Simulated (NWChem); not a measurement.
System: C$_{2}$H$_{9}$BS; SMILES of its parts CBC.S

NWChem printed, in part:

```
             Northwest Computational Chemistry Package (NWChem) 7.3.0
             --------------------------------------------------------

                             Geometry "geometry" -> ""
                             -------------------------

 Output coordinates in angstroms (scale by  1.889725989 to convert to a.u.)

  No.       Tag          Charge          X              Y              Z
 ---- ---------------- ---------- -------------- -------------- --------------
    1 B                    5.0000    -0.00425500    -0.64613200     0.46879300
    2 H                    1.0000     0.00255700    -0.48317800     1.69468100
    3 C                    6.0000     1.36968600    -1.22960300    -0.13763500
    4 H                    1.0000     1.43651600    -2.29838400     0.16384600
    5 H                    1.0000     2.29328700    -0.74367700     0.24170600
    6 H                    1.0000     1.40769300    -1.22165100    -1.24981000
    7 C                    6.0000    -1.38235300    -1.19364800    -0.14988600
    8 H                    1.0000    -1.48531100    -2.26636400     0.12783200
    9 H                    1.0000    -1.41228100    -1.15919900    -1.26213300
   10 H                    1.0000    -2.29482400    -0.68744100     0.23268200
   11 S                   16.0000     0.11259400     1.40356200     0.00617500
   12 H                    1.0000    -0.12880200     1.41373500    -1.34083200
   13 H                    1.0000    -1.16251500     1.80639000     0.28062300

 Effective nuclear repulsion energy (a.u.)     158.8559620882

                                 NWChem DFT Module
                                 -----------------

 Summary of "ao basis" -> "ao basis" (spherical)
 ------------------------------------------------------------------------------
       Tag                 Description            Shells   Functions and Types
 ---------------- ------------------------------  ------  ---------------------
 B                          def2-svp                 6       14   3s2p1d
 H                          def2-svp                 3        5   2s1p
 C                          def2-svp                 6       14   3s2p1d
 S                          def2-svp                 8       18   4s3p1d

            General Information
            -------------------
          SCF calculation type: DFT
          Wavefunction type:  closed shell.
          No. of atoms     :    13
          No. of electrons :    42
           Alpha electrons :    21
            Beta electrons :    21
          Charge           :     0
          Spin multiplicity:     1
          Use of symmetry is: off; symmetry adaption is: off
          Maximum number of iterations: 150
          AO basis - number of functions:   105
                     number of shells:    53
          Convergence on energy requested:  1.00D-06
          Convergence on density requested:  1.00D-05
          Convergence on gradient requested:  5.00D-04

              XC Information
              --------------
                         B3LYP Method XC Potential
                     Hartree-Fock (Exact) Exchange  0.200
                        Slater Exchange Functional  0.800 local
                    Becke 1988 Exchange Functional  0.720 non-local
              Lee-Yang-Parr Correlation Functional  0.810
                  VWN I RPA Correlation Functional  0.190 local

             Grid Information
             ----------------
          Grid used for XC integration:  medium
          Radial quadrature: Mura-Knowles
          Angular quadrature: Lebedev.
          Tag              B.-S. Rad. Rad. Pts. Rad. Cut. Ang. Pts.
          ---              ---------- --------- --------- ---------
          B                   0.85       49           9.0       434
          H                   0.35       45          12.0       434
          C                   0.70       49          11.0       434
          S                   1.00       88          11.0       590
          Grid pruning is: on
          Number of quadrature shells:   640
          Spatial weights used:  Erf1

      Superposition of Atomic Density Guess
      -------------------------------------

 Sum of atomic energies:        -501.59444524

      Non-variational initial energy
      ------------------------------

 Total energy =    -503.805010
 1-e energy   =   -1002.042051
 2-e energy   =     339.381079
 HOMO         =      -0.337156
 LUMO         =       0.075823

     ---------------------------------------------
      Total Density - Mulliken Population Analysis
     ---------------------------------------------

    Atom       Charge   Shell Charges
 -----------   ------   -------------------------------------------------------
    1 B    5     5.17   1.99  0.91  0.20  1.44  0.55  0.08
    2 H    1     1.06   0.73  0.31  0.01
    3 C    6     6.48   1.99  0.97  0.24  2.12  1.14  0.02
    4 H    1     0.88   0.66  0.20  0.03
    5 H    1     0.88   0.66  0.19  0.03
    6 H    1     0.88   0.66  0.20  0.03
    7 C    6     6.47   1.99  0.98  0.23  2.12  1.14  0.02
    8 H    1     0.89   0.66  0.20  0.03
    9 H    1     0.88   0.66  0.20  0.03
   10 H    1     0.88   0.66  0.19  0.03
   11 S   16    15.96   2.00  1.99  1.18  0.59  5.94  1.70  2.53  0.04
   12 H    1     0.79   0.57  0.20  0.03
   13 H    1     0.79   0.57  0.19  0.03

   convergence    iter        energy       DeltaE   RMS-Dens  Diis-err
 ---------------- ----- ----------------- --------- --------- ---------
 d= 0,ls=0.0,diis     1   -504.4176152732 -6.63D+02  1.10D-02  4.65D-01
 d= 0,ls=0.0,diis     2   -504.4541756747 -3.66D-02  5.39D-03  2.09D-01
 d= 0,ls=0.0,diis     3   -504.4818325801 -2.77D-02  1.60D-03  3.64D-02
 d= 0,ls=0.0,diis     4   -504.4870015092 -5.17D-03  3.40D-04  1.12D-03
 d= 0,ls=0.0,diis     5   -504.4871806002 -1.79D-04  4.33D-05  1.44D-05
  Resetting Diis
 d= 0,ls=0.0,diis     6   -504.4871825436 -1.94D-06  1.33D-05  1.48D-06
 d= 0,ls=0.0,diis     7   -504.4871827722 -2.29D-07  5.20D-06  9.20D-08

         Total DFT energy =     -504.487182772207
      One electron energy =    -1006.102715949608
           Coulomb energy =      386.665862511601
    Exchange-Corr. energy =      -43.906291422434
 Nuclear repulsion energy =      158.855962088234

 Numeric. integr. density =       41.999993489933

                       DFT Final Molecular Orbital Analysis
                       ------------------------------------

 Vector   19  Occ=2.000000D+00  E=-2.972513D-01
              MO Center=  1.4D-01,  1.1D-01,  7.7D-02, r^2= 4.0D+00
   Bfn.  Coefficient  Atom+Function         Bfn.  Coefficient  Atom+Function
  ----- ------------  ---------------      ----- ------------  ---------------
    89      0.477380  11 S  py               86      0.352686  11 S  py
    83      0.195780  11 S  py               24      0.180378   3 C  py
    53      0.164708   7 C  py                5      0.162189   1 B  py
    63     -0.162449   8 H  s                23     -0.159355   3 C  px
    34     -0.157640   4 H  s                88      0.148177  11 S  px

 Vector   20  Occ=2.000000D+00  E=-2.868495D-01
              MO Center= -6.8D-02, -8.3D-01,  9.1D-02, r^2= 3.0D+00
   Bfn.  Coefficient  Atom+Function         Bfn.  Coefficient  Atom+Function
  ----- ------------  ---------------      ----- ------------  ---------------
     4      0.369922   1 B  px               52      0.312271   7 C  px
    23      0.297602   3 C  px               39      0.149927   5 H  s
    55      0.147176   7 C  px               73     -0.143965  10 H  s
    26      0.137317   3 C  px               89      0.133839  11 S  py
     7     -0.123003   1 B  px               74     -0.120875  10 H  s

[...]

                     NWChem Electrostatic Potential Fit Module
                     -----------------------------------------

 Atom parameters

 Number of atoms is                                   13
 Number of basis functions is                        105

 Grid parameters

 Maximum number of grid points is                  47308
 Number of grid points is                          47307
 Grid range                                     0.300000 nm
 Grid spacing                                   0.020000 nm
 Probe radius                                   0.070000 nm
 Atom radius factor                             1.000000

 Atomic radii

    1    0.100000
    5    0.158000
    6    0.147000
   16    0.174000
 FASTESP  F
  using M.O. file = ./job.movecs

    Atom              Coordinates                           Charge

                                                  ESP

    1 B    -0.000426   -0.064613    0.046879    0.400603
    2 H     0.000256   -0.048318    0.169468   -0.219484
    3 C     0.136969   -0.122960   -0.013764   -0.149275
    4 H     0.143652   -0.229838    0.016385   -0.010568
    5 H     0.229329   -0.074368    0.024171    0.005640
    6 H     0.140769   -0.122165   -0.124981    0.002210
    7 C    -0.138235   -0.119365   -0.014989   -0.317965
    8 H    -0.148531   -0.226636    0.012783    0.048634
    9 H    -0.141228   -0.115920   -0.126213    0.022125
   10 H    -0.229482   -0.068744    0.023268    0.026705
   11 S     0.011259    0.140356    0.000618   -0.141029
   12 H    -0.012880    0.141374   -0.134083    0.156889
   13 H    -0.116252    0.180639    0.028062    0.175515
                                            ------------
                                                0.000000

 Dipole moment                                  1.329149

 Quadrupole moment Qxx                         -4.955610
                   Qyy                          6.056287
                   Qzz                         -1.100677

 RMS deviation kJ/mol                           0.060673

 RRMS %                                        27.935156
```

Level: B3LYP/def2-SVP. All runs use the structure optimised with PBE-D3(BJ)/def2-SVP.

Problem. Write an input that gives this output.

Solution. Several could match; the one computed here: the input that was run:
```
start job
memory heap 200 mb stack 900 mb global 1100 mb
geometry units angstroms noautosym nocenter noautoz
  B     -0.004255    -0.646132     0.468793
  H      0.002557    -0.483178     1.694681
  C      1.369686    -1.229603    -0.137635
  H      1.436516    -2.298384     0.163846
  H      2.293287    -0.743677     0.241706
  H      1.407693    -1.221651    -1.249810
  C     -1.382353    -1.193648    -0.149886
  H     -1.485311    -2.266364     0.127832
  H     -1.412281    -1.159199    -1.262133
  H     -2.294824    -0.687441     0.232682
  S      0.112594     1.403562     0.006175
  H     -0.128802     1.413735    -1.340832
  H     -1.162515     1.806390     0.280623
end
basis spherical
  * library def2-svp
end
dft
  xc b3lyp
  iterations 150
  mulliken
end
task dft energy
esp
  recalculate
  probe 0.07
  range 0.3
  factor 1.0
  spacing 0.02
end
task esp
```
